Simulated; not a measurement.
Q: The mean radii <r> (bohr) of the occupied orbitals of an atom or ion are listed with their occupations. Calculated with a radial shooting solver on a logarithmic mesh with Libxc functionals: non-relativistic Kohn-Sham, r2SCAN, spin-polarised, spherical densities, point nucleus; meta-GGA in the generalised Kohn-Sham scheme.

orbital  occ.      <r>
1s          2  0.01719
2s          2  0.07207
2p          6  0.06083
3s          2   0.1800
3p          6   0.1710
3d         10   0.1486
4s          2   0.3873
4p          6   0.3880
4d         10   0.3872
4f         14   0.3807
5s          2   0.8214
5p          6   0.8632
5d         10   0.9849
6s          2    1.889
6p          6    2.143
7s          2    5.342

Name the element and its charge. Open shells, if any, are filled with parallel spins first.

A: Z = 88, radium, charge 0: Ra in [Rn] 7s2. The 1s radius gives Z: for a bare nucleus <r> = 1.5/Z, 0.01705 bohr for Z = 88, and screening makes it slightly larger (0.01719 here). The occupations add up to 88, and the charge is Z minus that.

Cost: the run behind this took 0.28 s (wall time) on one thread (processor not recorded).
